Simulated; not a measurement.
Ionisation ladder of actinium, from Ac to Ac6+. Each ion is in the ground configuration listed by NIST, and IE = E(next ion) - E(this ion). All-electron calculation, scalar-relativistic Kohn-Sham, PBE, spin-polarised, spherical densities, finite nucleus; open shells are filled with parallel spins first (spin-orbit coupling, left out, can overturn this in heavy ions); Fermi nuclear charge, rms radius 5.6697 fm. Program: a radial shooting solver on a logarithmic mesh with Libxc functionals.

| species | configuration | E (hartree) | IE, Delta-SCF (eV) | <r> HOMO (bohr) | IE, NIST (eV) | kind | error (eV) |
|---|---|---|---|---|---|---|---|
| Ac | [Rn] 6d1 7s2 | -25691.4777 | 5.238 | 3.52 | 5.380 | exp. | -0.142 |
| Ac+ | [Rn] 7s2 | -25691.2852 | 11.752 | 3.94 | 11.75 | semi-emp. | +0.002 |
| Ac2+ | [Rn] 7s1 | -25690.8534 | 17.696 | 3.69 | 17.44 | semi-emp. | +0.260 |
| Ac3+ | [Rn] | -25690.2031 | 46.600 | 1.92 | 45 | semi-emp. | +1.800 |
| Ac4+ | [Hg] 6p5 | -25688.4906 | 57.559 | 1.87 | 55 | theory | +2.559 |
| Ac5+ | [Hg] 6p4 | -25686.3753 | 68.779 | 1.83 | 67 | theory | +1.779 |
| Ac6+ | [Hg] 6p3 | -25683.8477 | 83.652 | 1.78 | 79 | theory | +4.652 |

Reference values: NIST Atomic Spectra Database (exp. = measured, semi-emp. = semi-empirical, theory = theoretical value adopted there). Errors are taken from the NIST values before rounding. The ionisation energy per charge of the ion left behind rises most, in proportion, at Ac3+ ([Rn]), from 5.899 to 11.650 eV. Against the entries that are not theoretical the mean signed error is +0.7 % and the largest +4.0 %. Open shells are spherical and high-spin; term and fine-structure splittings are not resolved. Spin-orbit splitting is averaged out at the scalar-relativistic level.

Run times: 8 timed runs behind this needed 0.25 to 3.4 s of wall time each (median 0.26 s), on one thread (processor not recorded).
